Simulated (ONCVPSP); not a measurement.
**Logarithmic derivatives: neptunium (Np), ONCV**

```
Element                 : Np
Generator               : ONCVPSP 4.0.1
Type                    : optimised norm-conserving Vanderbilt (ONCV)
Functional              : PBEsol
Relativity              : scalar-relativistic
Frozen core             : [Xe] 4f14
Valence charge          : 25
Reference configuration : 5d10 5f4 6s2 6p6 6d1 7s2
Partial waves           : 6s+7s: rc 2.70 bohr, ncon 4, nbas 8, qcut 6.3 1/bohr, 3 projectors, debl 2 Ha; 6p: rc 3.00 bohr, ncon 4, nbas 7, qcut 5.1 1/bohr, 2 projectors, debl 3 Ha; 5d+6d: rc 1.20 bohr, ncon 3, nbas 7, qcut 13.8 1/bohr, 2 projectors; 5f: rc 1.85 bohr, ncon 4, nbas 9, qcut 7.8 1/bohr, 2 projectors, debl 3.5 Ha
Local potential         : polynomial inside 0.85 bohr (lpopt 4, dvloc0 3 Ha)
Core correction         : Teter function, fcfact 4.5, rcfact 1.75
```

The phase is arctan(r·R′/R) of the radial function R(r), unwrapped; energies in Ha, scanned from -5 to 5 Ha. A pole is an energy at which the radial function vanishes at the test radius. The pseudo phase is shifted by a multiple of π to meet the all-electron one at the reference energy, and phase errors are pseudo minus all-electron; the curves can meet again beyond the range given. Levels narrower than the energy grid can be missing from the lists of poles. Where the grid stepped over a known ghost or core level, its pole and its step of π were put in at the level’s energy.

```csv
channel,radius (bohr),reference energy (Ha),"poles, all-electron","poles, pseudo",unbroken range about the reference energy with phases within 0.05 rad,phase error 1 Ha above the reference energy (rad)
s,2.74,-0.16,"-1.78, 1.81","-1.78, 1.81",the whole range,+0.000
p,3.04,-0.88,"-0.78, 2.02","-2.81, -0.78, 2.02",-2.8 to 3.4,-0.008
d,1.22,-0.08,-2.23,-2.23,the whole range,+0.000
f,1.88,-0.16,0.35,0.36,the whole range,+0.005
```

Note: ghosts flagged at negative energy: s at -247.4 eV, p at -76.4 eV, f at -8940.5 eV; no localised positive-energy state flagged. A true bound ghost makes a file unfit for plane-wave use.

Phases in the s channel:

| E (Ha) | all-electron | pseudo |
| --- | --- | --- |
| -4.96 | 1.428 | 1.428 |
| -4.72 | 1.423 | 1.423 |
| -4.48 | 1.418 | 1.418 |
| -4.24 | 1.412 | 1.412 |
| -4.00 | 1.405 | 1.405 |
| -3.76 | 1.397 | 1.397 |
| -3.52 | 1.387 | 1.387 |
| -3.28 | 1.376 | 1.376 |
| -3.04 | 1.362 | 1.362 |
| -2.80 | 1.343 | 1.343 |
| -2.56 | 1.317 | 1.317 |
| -2.32 | 1.271 | 1.271 |
| -2.08 | 1.129 | 1.129 |
| -1.84 | -1.381 | -1.381 |
| -1.60 | -1.734 | -1.734 |
| -1.36 | -1.817 | -1.817 |
| -1.12 | -1.886 | -1.886 |
| -0.88 | -1.972 | -1.972 |
| -0.64 | -2.107 | -2.107 |
| -0.40 | -2.364 | -2.364 |
| -0.16 | -2.929 | -2.929 |
| 0.08 | -3.731 | -3.731 |
| 0.32 | -4.189 | -4.189 |
| 0.56 | -4.399 | -4.399 |
| 0.80 | -4.512 | -4.512 |
| 1.04 | -4.584 | -4.584 |
| 1.28 | -4.634 | -4.634 |
| 1.52 | -4.673 | -4.673 |
| 1.76 | -4.707 | -4.707 |
| 2.00 | -4.737 | -4.737 |
| 2.24 | -4.766 | -4.766 |
| 2.48 | -4.797 | -4.797 |
| 2.72 | -4.834 | -4.834 |
| 2.96 | -4.881 | -4.881 |
| 3.20 | -4.950 | -4.950 |
| 3.44 | -5.070 | -5.071 |
| 3.68 | -5.339 | -5.344 |
| 3.92 | -6.136 | -6.157 |
| 4.16 | -7.107 | -7.122 |
| 4.40 | -7.452 | -7.460 |
| 4.64 | -7.592 | -7.597 |
| 4.88 | -7.667 | -7.671 |

The phases are scanned on a grid, which can step over a narrow ghost, so a range of agreement may be shorter than given.

Time and hardware: the ONCVPSP run behind this took 7.5 s (wall time) on one thread (processor not recorded).
